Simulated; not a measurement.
The radon ion Rn57+, configuration [Ar] 3d10 4s1. Method: Dirac Kohn-Sham, PBE, spin-unpolarised, spherical densities, point nucleus; computed with a radial shooting solver on a logarithmic mesh with Libxc functionals.

Radial electron density D(r) = 4 pi r^2 rho(r):

| r (bohr) | D(r) (e/bohr) |
|---|---|
| 0.002131 | 43.36 |
| 0.002403 | 49.86 |
| 0.002688 | 56.49 |
| 0.00303 | 64.17 |
| 0.003417 | 72.35 |
| 0.003852 | 80.90 |
| 0.004309 | 89.03 |
| 0.004858 | 97.66 |
| 0.005477 | 105.9 |
| 0.006176 | 113.4 |
| 0.006908 | 119.3 |
| 0.007788 | 124.2 |
| 0.008781 | 127.2 |
| 0.009901 | 128.2 |
| 0.01107 | 127.3 |
| 0.01249 | 124.5 |
| 0.01408 | 120.5 |
| 0.01575 | 116.4 |
| 0.01775 | 112.8 |
| 0.02002 | 111.1 |
| 0.02257 | 112.5 |
| 0.02525 | 117.1 |
| 0.02846 | 125.4 |
| 0.03209 | 136.0 |
| 0.03618 | 146.9 |
| 0.04047 | 154.9 |
| 0.04563 | 158.8 |
| 0.05145 | 156.3 |
| 0.05755 | 148.5 |
| 0.06489 | 136.7 |
| 0.07316 | 125.3 |
| 0.08249 | 118.8 |
| 0.09226 | 119.2 |
| 0.104 | 125.6 |
| 0.1173 | 133.6 |
| 0.1322 | 136.9 |
| 0.1479 | 130.9 |
| 0.1668 | 113.6 |
| 0.188 | 88.18 |
| 0.212 | 61.03 |
| 0.2371 | 39.36 |
| 0.2674 | 22.87 |
| 0.3015 | 12.93 |
| 0.3372 | 7.647 |
| 0.3802 | 4.283 |
| 0.4286 | 2.187 |
| 0.4833 | 0.9410 |
| 0.5406 | 0.3483 |
| 0.6095 | 0.09228 |
| 0.6872 | 0.01796 |
| 0.7748 | 0.002475 |
| 0.8667 | 0.0002752 |

D(r) has 3 maxima, at r = 0.00982, 0.0464, 0.130 bohr, and minima at 0.0202, 0.0865 bohr, inside which lie 2.06, 11.13 electrons.

The run behind this took 0.09 s on one thread (processor not recorded).
